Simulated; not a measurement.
A set of 12 reactions (ligand exchange), with CCSD(T)/CBS values in kJ/mol:

```json
{"reaction": "`BO[SiH](C)F` + `CN[SiH3]` → `BN(C)[SiH3]` + `C[SiH](O)F`", "ΔE": "-12.8"}
{"reaction": "`B/C=C(\\F)[SiH3]` + `N#CO` → `BOC#N` + `C=C(F)[SiH3]`", "ΔE": "-99.5"}
{"reaction": "`F/C=C(\\Cl)BS` + `O[SiH3]` → `[SiH3]OBS` + `F/C=C/Cl`", "ΔE": "-72.8"}
{"reaction": "`[SiH3][SiH2][SiH2][GeH3]` + `[OH][Sn][O][SiH3]` → `[SiH3][O][Sn][O][SiH3]` + `[SiH3][SiH2][GeH3]`", "ΔE": "-95.1"}
{"reaction": "`C=C[SiH](F)N[SiH2]F` + H–F → `C=C[SiH](F)F` + `N[SiH2]F`", "ΔE": "-73.5"}
{"reaction": "`CO[SiH](C)S` + H–F → `CO[SiH](C)F` + H₂S", "ΔE": "-86.9"}
{"reaction": "`[GeH3][SiH2][SiH2][SiH2][GeH3]` + `CCN` → `CC[NH][GeH3]` + `[SiH3][SiH2][SiH2][GeH3]`", "ΔE": "27.0"}
{"reaction": "`C[O][Al]([F])[Cl]` + H–F → `[F][Al]([F])[Cl]` + CH₃OH", "ΔE": "-42.4"}
{"reaction": "`F[SiH](F)[Si](F)(F)F` + HI → `F[Si](F)(F)I` + `F[SiH2]F`", "ΔE": "-103.9"}
{"reaction": "`CNB(Cl)Cl` + HI → `ClB(Cl)I` + CH₃NH₂", "ΔE": "83.1"}
{"reaction": "`CC([SiH3])=S` + `CB(C)O` → `CB(C)O[SiH3]` + `CC=S`", "ΔE": "-87.9"}
{"reaction": "`BO[SiH2][GeH2][F]` + `C=N` → `BN=C` + `O[SiH2][GeH2][F]`", "ΔE": "17.4"}
```

Isolated molecules relaxed with PBE0-D4/def2-TZVP; ΔE leaves out vibrations. CCSD(T)/CBS is the MP2 limit (def2-TZVPP, def2-QZVPP) plus CCSD(T) − MP2 in def2-TZVPP, frozen cores. This one scheme is used for every species. Double bonds are as drawn, so ΔE can hold a change between cis and trans. DFT in def2-TZVPP. B3LYP here is the variant with VWN-RPA as its local correlation; programs differ in this. def2 core potentials past Kr. For Ge, I, Sn outer-core shells are correlated without core-valence functions, which leaves a few kJ/mol of doubt a bond. Scalar relativity is left out up to krypton. One conformer a species, not always the lowest.

(1) Give the mean, mean absolute and largest difference (level minus CCSD(T)/CBS, kJ/mol) for: r2SCAN-D4, PBE0-D4, ωB97M-V, PBE, PBE0, B3LYP, MP2/def2-TZVPP, SCS-MP2/def2-TZVPP, HF/def2-QZVPP, MP2/def2-QZVPP, SCS-MP2/def2-QZVPP, HF/CBS(def2), MP2/CBS(def2), CCSD/CBS(def2). (Estimate.)

The largest T1 diagnostic in the set is 0.016, for `[OH][Sn][O][SiH3]` (customary mark 0.02).

CCSD(T)/CBS is a level of theory with its own doubt, and the functionals carry their triple-zeta basis error, so these figures describe this set and don't rank the functionals.

Results:

(1) The program gave:
```
             level  mean  mean absolute  largest
         r2SCAN-D4   0.5            5.9    -19.8
           PBE0-D4   5.1            7.7     18.1
           ωB97M-V  -0.4            2.9      8.1
               PBE   3.9           11.5    -28.2
              PBE0   2.9            7.2     18.4
             B3LYP  -3.4            7.9    -18.5
    MP2/def2-TZVPP  -0.8            3.5     -7.9
SCS-MP2/def2-TZVPP  -2.9            4.7    -12.4
     HF/def2-QZVPP  -9.8           20.6    -34.3
    MP2/def2-QZVPP  -1.5            3.8    -12.0
SCS-MP2/def2-QZVPP  -3.4            5.0    -12.9
      HF/CBS(def2)  -9.9           20.8    -34.6
     MP2/CBS(def2)  -1.4            4.5    -14.3
    CCSD/CBS(def2)  -1.3            3.0     -4.8
```

Wall times of runs on species here (2 to 17 atoms): PBE0-D4/def2-TZVPP single point (44 runs), 0.15 to 8 s each on 2 to 8 threads, plus one NVIDIA H100 GPU for 4 of the runs; B97M-V/def2-TZVPP single point (37 runs), 0.45 to 18 s each on 2 to 8 threads, plus one NVIDIA H100 GPU for 2 of the runs; wB97M-V/def2-TZVPP single point (44 runs), 0.55 to 34 s each on 2 to 8 threads, plus one NVIDIA H100 GPU for 4 of the runs; MP2/def2-QZVPP single point (36 runs), 4.3 to 50 s each on 2 to 8 threads, plus one NVIDIA H100 GPU for 5 of the runs; PBE0-D4/def2-TZVP relaxation (44 runs), 0.6 s to 5 min each on 2 to 8 threads, plus one NVIDIA H100 GPU for 5 of the runs; PBE0-D4/def2-TZVP vibrational analysis (36 runs), 1.2 s to 5.7 min each on 2 to 8 threads, plus one NVIDIA H100 GPU for 2 of the runs. They ran on various AMD EPYC, Arm Neoverse and Intel Xeon processors (where recorded). Some hosts and some GPUs were shared with other jobs. The program was a development build.
